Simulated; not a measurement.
Reactions of `NBCCN`.

Isolated molecules relaxed with PBE0-D4/def2-TZVP; ΔE leaves out vibrations. CCSD(T)/CBS is the MP2 limit (def2-TZVPP, def2-QZVPP) plus CCSD(T) − MP2 in def2-TZVPP, frozen cores. This one scheme is used for every species. DFT in def2-TZVPP. B3LYP here is the variant with VWN-RPA as its local correlation; programs differ in this. For Br, Se outer-core shells are correlated without core-valence functions, which leaves a few kJ/mol of doubt a bond. Scalar relativity is left out up to krypton. Each species was taken in one conformer, which may not be the lowest.

```
                                           reaction  CCSD(T)/CBS(def2) (kJ/mol)
                   `NBCCN` + HBr → `NBCBr` + CH₃NH₂                           ?
`NBCCN` + `CC[Se][SiH3]` → `NB[Se][SiH3]` + `CCCCN`                         -66
     `NBCCN` + `[AlH2][SH]` → `NC[S][AlH2]` + `CBN`                          13
                 `NBCCN` + H₂Se → `NB[SeH]` + `CCN`                         -65
```

Q: Fill in the missing values. (Best estimate.)

A: The calculation gave: `NBCCN` + HBr → `NBCBr` + CH₃NH₂: +4.6 kJ/mol.

Largest T1 diagnostic: 0.011, for `NB[Se][SiH3]`.

Wall times of runs on species here (2 to 16 atoms): PBE0-D4/def2-TZVPP single point (13 runs), 0.5 to 4 s each; PBE0-D4/def2-TZVP vibrational analysis (10 runs), 3.5 s to 3.2 min each. They ran on 2 to 4 threads of various AMD EPYC, Arm Neoverse and Intel Xeon processors (where recorded). Some hosts were shared, so the times are rough. The program was a development build.
